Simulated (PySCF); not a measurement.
H₂P, charge -1, singlet, at a GFN2-xTB geometry; HF/6-31G, IEF-PCM(methanol) (PySCF).

Here is a job for PySCF.
```python
from pyscf import gto, scf, solvent

mol = gto.Mole()
mol.atom = '''
    P    -0.00149906    0.07431072    0.08210974
    H     0.97078349   -0.55479397   -0.60060040
    H    -0.94829753   -0.55986685   -0.63104570
'''
mol.basis = '6-31g'
mol.charge = -1
mol.verbose = 3
mol.build()

mf = scf.RHF(mol)
mf = mf.PCM()
mf.with_solvent.method = 'IEF-PCM'
mf.with_solvent.eps = 32.613
mf.with_solvent.vdw_scale = 1.4
mf.kernel()
mf.analyze()
```

**Question.** Predict the main parts of the log of this PySCF run.

**Answer.** 
```
WARN: PCM is an experimental feature. It is still in testing.
Features and APIs may be changed in the future.

converged SCF energy = -341.898092897062
**** MO energy ****
MO #1   energy= -79.8168174374794  occ= 2
MO #2   energy= -7.37770330127148  occ= 2
MO #3   energy= -5.27255598072421  occ= 2
MO #4   energy= -5.27096048510589  occ= 2
MO #5   energy= -5.26763038194134  occ= 2
MO #6   energy= -0.761721127492792 occ= 2
MO #7   energy= -0.447106693337211 occ= 2
MO #8   energy= -0.326851572413347 occ= 2
MO #9   energy= -0.223313798817427 occ= 2
MO #10  energy= 0.234562475762724  occ= 0
MO #11  energy= 0.309833216556268  occ= 0
MO #12  energy= 0.42787840523577   occ= 0
MO #13  energy= 0.511367450893938  occ= 0
MO #14  energy= 0.53991203443276   occ= 0
MO #15  energy= 0.54601236020055   occ= 0
MO #16  energy= 1.20320647319496   occ= 0
MO #17  energy= 1.28322613902711   occ= 0
 ** Mulliken atomic charges  **
charge of    0P =     -0.89702
charge of    1H =     -0.05150
charge of    2H =     -0.05149

WARN: System has nonzero charge -1; the dipole moment is origin-dependent.
Location of origin: [0. 0. 0.]

Dipole moment(X, Y, Z, Debye):  0.02226, -1.10727, -1.22359
```
The charges that `analyze()` prints under the Mulliken heading are computed on meta-Löwdin orthogonalised orbitals; the plain Mulliken charges are -0.68 on P and -0.16 on each H.
